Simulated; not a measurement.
Correlation energies from several functionals, in hartree. Species: Mc [Rn] 5f14 6d10 7s2 7p3; In2+ [Kr] 4d10 5s1; Fe8+ [Ar]; As4+ [Ar] 3d10 4s1; O4+ [He] 2s2. All-electron calculation, non-relativistic Kohn-Sham, PBE, spin-polarised, spherical densities, point nucleus. Program: a radial shooting solver on a logarithmic mesh with Libxc functionals. Every spin shell is full or empty, so the densities are truly spherical. Functionals are evaluated on that one density, not self-consistently.

functional,Mc,In2+,Fe8+,As4+,O4+
PW92,-12.518,-4.5663,-1.7042,-2.7568,-0.30772
Wigner,-6.1785,-2.5110,-0.97065,-1.5409,-0.20650
Chachiyo,-12.395,-4.5064,-1.6799,-2.7180,-0.30179
PBEsol,-8.4608,-2.8732,-0.92973,-1.6534,-0.12483
LYP,-6.3906,-2.4153,-0.85014,-1.4516,-0.12386
P86,-8.5161,-2.8740,-0.93744,-1.6405,-0.12123
AM05,-11.885,-4.2552,-1.5556,-2.5469,-0.27003
OP (B88),-6.3060,-2.3509,-0.84003,-1.4095,-0.13401
revTPSS,-7.6634,-2.5699,-0.81785,-1.4662,-0.10735
SCAN,-7.6690,-2.5305,-0.78570,-1.4470,-0.10284
r2SCAN,-7.6711,-2.5444,-0.79386,-1.4566,-0.10319
B95,-9.5406,-3.0993,-1.0121,-1.7592,-0.13225
Tao-Mo,-7.4853,-2.4548,-0.74692,-1.3824,-0.079326

Time and hardware: 5 timed runs behind this took 0.13 to 0.56 s of wall time each (median 0.25 s), on one thread (processor not recorded).
